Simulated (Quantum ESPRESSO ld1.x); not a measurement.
Problem. These are the eigenvalues of the occupied orbitals of an atom or ion with whole-number occupations (hartree). Calculated with ld1.x of Quantum ESPRESSO 7.5: Dirac Kohn-Sham, PBEsol, spin-unpolarised, spherical densities, point nucleus.

| orbital | eigenvalue |
|---|---|
| 1s1/2 | -5609.25 |
| 2s1/2 | -1359.37 |
| 2p1/2 | -1331.21 |
| 2p3/2 | -1109.10 |

Which element is it, and in what charge state? The configuration may be excited. Open shells, if any, are shared by 2j + 1.

Solution. Z = 100, fermium, charge +90: Fm90+ in [Ne]. The list shows which subshells hold electrons but not how many an open one holds; the 1s level, -5609.3 hartree, gives Z - s = 105.9 by -(Z - s)^2/2, which with screening and relativity narrows Z to a few neighbours, and the depths of the outer levels then fix element, charge and occupations together.

Run time: the run behind this took 0.61 s (wall time) on one thread (processor not recorded).
